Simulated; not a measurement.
A structure relaxed at PBE0-D4/def2-TZVP, charge 0, multiplicity 1:

| atom | x (Å) | y (Å) | z (Å) |
| --- | --- | --- | --- |
| C1 | 1.104 | 1.872 | 0.571 |
| In2 | -0.089 | 0.189 | 0.056 |
| S3 | 0.795 | -2.038 | -0.584 |
| Ge4 | -1.441 | -1.828 | -0.563 |
| H5 | 0.926 | 2.672 | -0.149 |
| H6 | 0.829 | 2.222 | 1.566 |
| H7 | 2.153 | 1.581 | 0.553 |
| H8 | -2.116 | -1.978 | -1.938 |
| H9 | -2.161 | -2.691 | 0.488 |

Problem. Give its formula and SMILES.

Solution. CH5GeInS, `[CH3][In]1[S][GeH2]1`.

Problem. Point group (tolerance 0.08 Å, 0.16 Å for H)?

Solution. Cs.

Problem. Summarise the bond lengths by kind.

Solution. 1 × C–In 2.127 Å; 3 × C–H 1.089 to 1.090 Å; 1 × In–S 2.480 Å; 1 × Ge–In 2.505 Å; 1 × Ge–S 2.246 Å; 2 × Ge–H 1.539 Å.

Computed with an electronic-structure code.

Wall-clock time of a run on this molecule: PBE0-D4/def2-TZVP vibrational analysis, 2 min. It ran on 4 threads of Intel Xeon Platinum 8488C. Shared host; development build.
